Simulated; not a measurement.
```xyz
19

C     1.191    2.091    0.625
C     0.535    0.821    0.191
C     0.942    0.139   -0.878
C     0.295   -1.115   -1.377
C    -1.068   -1.348   -0.744
C    -1.011   -1.089    0.753
C    -0.618    0.353    1.032
H     1.609    1.994    1.633
H     0.465    2.911    0.668
H     1.994    2.384   -0.053
H     1.797    0.510   -1.439
H     0.954   -1.971   -1.176
H     0.204   -1.070   -2.468
H    -1.414   -2.365   -0.950
H    -1.798   -0.667   -1.196
H    -1.970   -1.318    1.225
H    -0.269   -1.759    1.203
H    -0.363    0.479    2.091
H    -1.475    1.020    0.861
```

Charge 0, multiplicity 1.

List the B3LYP/def2-TZVPP orbital energies in eV. (Estimate.)

Computed: Occupied: -276.66, -276.61, -276.58, -276.53, -276.51, -276.48, -276.32, -22.85, -20.88, -20.16, -18.46, -16.82, -15.97, -13.77, -13.01, -12.13, -11.73, -11.68, -11.11, -10.70, -10.21, -10.06, -9.86, -8.90, -8.62, -8.28, -6.36. Lowest empty: 0.48, 0.94, 1.48, 1.85, 1.92, 2.41, 2.65, 2.86.

B3LYP here is the variant with VWN-RPA as its local correlation; programs differ in this.
